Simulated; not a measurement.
All numbers were calculated with an electronic-structure code.

Basis-set series for C2H5NSSi, SMILES `[SiH3]N=C=CS`. The species carries charge 0 and has multiplicity 1. Geometry: relaxed with PBE0-D4/def2-TZVP. It is one conformer, not always the lowest.

```json
{"functional": "PBE0-D4", "basis": "def2-SVP", "functions": "103", "energy (Eh)": "-820.88564", "HOMO (eV)": "-6.50", "LUMO (eV)": "-0.87"}
{"functional": "PBE0-D4", "basis": "def2-TZVPP", "functions": "247", "energy (Eh)": "-821.27936", "HOMO (eV)": "-6.61", "LUMO (eV)": "-1.02"}
{"functional": "ωB97M-V", "basis": "def2-SVP", "functions": "103", "energy (Eh)": "-821.19685", "HOMO (eV)": "-8.57", "LUMO (eV)": "1.36"}
{"functional": "ωB97M-V", "basis": "def2-TZVPP", "functions": "247", "energy (Eh)": "-821.59640", "HOMO (eV)": "-8.72", "LUMO (eV)": "1.14"}
```

(1) Give the rows for def2-QZVPP. (Best estimate.)

Answers

(1) The calculation gave: 
```csv
functional,basis,functions,energy (Eh),HOMO (eV),LUMO (eV)
PBE0-D4,def2-QZVPP,461,-821.30884,-6.64,-1.08
ωB97M-V,def2-QZVPP,461,-821.62383,-8.75,1.04
```

Positive LUMOs are unbound and depend on the basis.

Wall times of runs on this molecule (10 atoms): PBE0-D4/def2-SVP single point, 1.1 s; B97M-V/def2-TZVPP single point, 8 s; wB97M-V/def2-TZVPP single point, 12 s; PBE0-D4/def2-TZVP vibrational analysis, 2.2 min. They ran on 4 threads of Arm Neoverse V1. The hosts were shared with other jobs. The program was a development build.
